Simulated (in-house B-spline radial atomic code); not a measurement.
**Response and correlation of Cm64+**

Closed shell [Ar] 3d10 4s2 (4p1/2)2. Computed with an all-electron radial atomic-structure program (B-spline basis): Dirac-Hartree-Fock, relativistic RPA (time-dependent Dirac-Hartree-Fock) for the response and second-order many-body perturbation theory for correlation, no-pair Dirac-Coulomb Hamiltonian, finite nucleus.

The shells are closed in jj coupling only; the real ground state mixes other jj configurations.

```
multipole (bohr³, bohr⁵, bohr⁷)   uncoupled  coupled RPA
                         dipole   0.0059618            ?
                     quadrupole  0.00041498   0.00044813
                       octupole  2.4389e-05   2.5751e-05
```

What is the coupled dipole polarisability?

0.0058216 atomic units, -2 % against the uncoupled value.

Which subshells carry the dipole polarisability?

4s1/2 50.5 %, 4p1/2 42.3 %, 3d5/2 3.7 %.

What does the dipole shielding factor come to?

The dipole shielding factor is 0.333, against the exact N/Z = 32/96 = 0.333 of the non-relativistic theorem.

Dipole polarisability at imaginary frequency:

| u (Eh) | α(iu) (bohr³) |
| --- | --- |
| 0 | 0.005822 |
| 26.2 | 0.002905 |
| 78.6 | 0.0009386 |
| 157 | 0.000445 |
| 262 | 0.0002294 |
| 524 | 7.745e-05 |
| 1050 | 2.273e-05 |
| 2620 | 4.072e-06 |

What dispersion coefficients follow for two such ions (the dispersion part alone)?

C6 = (3/π)∫α(iu)²du = 0.0007216 hartree·bohr⁶ and C8 = 0.0002809 hartree·bohr⁸.

Lowest J = 1 odd-parity excitations:

| energy (eV) | oscillator strength | leading channel | weight |
| --- | --- | --- | --- |
| 572.77 | 0.739 | 4s1/2 → p3/2 | 0.945 |
| 654 | 2 | 4p1/2 → d3/2 | 0.955 |
| 1846.4 | 0.139 | 4p1/2 → s1/2 | 0.999 |
| 2086.6 | 0.268 | 4s1/2 → p1/2 | 0.996 |
| 2231.9 | 0.19 | 4p1/2 → d3/2 | 0.996 |
| 2278.9 | 0.088 | 4s1/2 → p3/2 | 0.999 |
| 2839.1 | 0.0333 | 4p1/2 → s1/2 | 0.999 |
| 3041.3 | 0.148 | 4s1/2 → p1/2 | 0.751 |

Second-order correlation energy by the highest angular momentum of the excited pair (hartree): s -0.03815, p -0.284, d -0.5958, f -0.7259, g -0.2221, h -0.09288, i -0.04161, k -0.02092.

What is the second-order correlation energy at the partial-wave limit?

The listed waves sum to -2.0213 hartree; extrapolating the increments as (l + 1/2)⁻⁴ gives -2.0641 hartree, -1.76 eV per electron.

Timing: the run behind this took 4.4 s on one thread (processor not recorded).
